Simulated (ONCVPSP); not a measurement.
## Configuration tests for curium (ONCV)

```
Element                 : curium (Cm)
Generator               : ONCVPSP 4.0.1
Type                    : optimised norm-conserving Vanderbilt (ONCV)
Functional              : LDA (Perdew-Zunger)
Relativity              : fully relativistic
Frozen core             : [Xe] 4f14 5d10
Valence charge          : 18
Reference configuration : 5f7 6s2 6p6 6d1 7s1.5 7p0.5
Partial waves           : 6s+7s: rc 2.50 bohr, ncon 4, nbas 8, qcut 5.2 1/bohr, 2 projectors; 6p+7p: rc 2.35 bohr, ncon 3, nbas 7, qcut 6.7 1/bohr, 2 projectors; 6d: rc 2.45 bohr, ncon 4, nbas 9, qcut 3.7 1/bohr, 2 projectors, debl 2.8 Ha; 5f: rc 1.40 bohr, ncon 5, nbas 10, qcut 14.6 1/bohr, 2 projectors, debl 1.4 Ha
Local potential         : polynomial inside 1.10 bohr (lpopt 5, dvloc0 0 Ha)
Core correction         : Teter function, fcfact 5.25, rcfact 1.5
```

Open shells are filled in proportion to 2j + 1.

Energies are relative to the spin-unpolarised reference configuration 5f7 6s2 6p6 6d1 7s1.5 7p0.5; without spin polarisation the order of configurations can differ from experiment.

```
  valence configuration  charge  ΔE all-electron (eV)  error AE − PS (meV)
5f7 6s2 6p6 6d1 7s1 7p0      +1                 5.641                 -0.1
5f7 6s2 6p6 6d2 7s0 7p0      +1                 7.819                  -13
```

(1) What are ΔE and the potential's error for 5f7 6s2 6p6 6d1 7s2 7p0?

(2) What are ΔE and the potential's error for 5f7 6s2 6p6 6d1 7s0 7p0?

Levels in the configuration 5f7 6s2 6p6 6d1 7s2 7p0:

| level | all-electron (eV) | pseudo (eV) |
| --- | --- | --- |
| 5f j=7/2 | -6.142 | -6.138 |
| 5f j=5/2 | -7.541 | -7.534 |
| 6s j=1/2 | -55.934 | -55.930 |
| 6p j=3/2 | -23.283 | -23.287 |
| 6p j=1/2 | -35.244 | -35.247 |
| 6d j=5/2 | -1.978 | -1.979 |
| 6d j=3/2 | -2.559 | -2.561 |
| 7s j=1/2 | -4.715 | -4.715 |

Note: ghosts flagged at negative energy: s at -213.5 eV, p3/2 at -75.5 eV, p1/2 at -11.5 eV; GHOST(+) flagged for d5/2 at 82.0 eV, d3/2 at 96.9 eV. A true bound ghost makes a file unfit for plane-wave use.

Results:

(1) ΔE = -1.751 eV all-electron; the error (AE − PS) is -0.2 meV.

(2) ΔE = 18.788 eV all-electron; the error (AE − PS) is -2.4 meV.

Time and hardware: the ONCVPSP run behind this needed 28 s (wall time) on one thread (processor not recorded).
